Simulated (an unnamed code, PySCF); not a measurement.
Gas-phase reaction R1 → 2 P1, each structure at its B3LYP-D3(BJ)/def2-SVP stationary point, reached from a drawn start (curvature not checked).
R1: C4F8 (SMILES FC1(F)C(F)(F)C(F)(F)C1(F)F), charge 0, multiplicity 1. The ring is planar at this stationary point; the real gas-phase molecule is puckered.
P1, C2F4 (SMILES FC(F)=C(F)F) (charge 0, multiplicity 1):
```xyz
6

F     -1.57743    -0.19652     0.78053
C     -0.56060    -0.35737    -0.03969
F     -0.75707    -1.29166    -0.94584
C      0.56060     0.35737     0.03969
F      0.75707     1.29166     0.94584
F      1.57743     0.19652    -0.78053
```

P less R. No zero-point or thermal terms.

Correlated levels freeze the cores.

Codes used: the unnamed code with Gaussian orbitals; PySCF for the D3/D4 terms. No computed number here is a measurement.

PBE/def2-TZVPP gives 1.843 eV for the reaction energy.

### Question
Predict the shift from PBE, with its sign, for: PBE-D3(BJ)/def2-TZVPP, r2SCAN/def2-TZVPP, PBE0/def2-TZVPP, wB97M-V/def2-TZVPP, MP2/cc-pVQZ, CCSD(T)/cc-pVDZ.

### Answer
PBE-D3(BJ)/def2-TZVPP 0.113; r2SCAN/def2-TZVPP 0.364; PBE0/def2-TZVPP 0.317; wB97M-V/def2-TZVPP 0.497; MP2/cc-pVQZ 0.531; CCSD(T)/cc-pVDZ 0.346 eV. 6 of 6 lie above PBE; the widest gap is to MP2/cc-pVQZ.
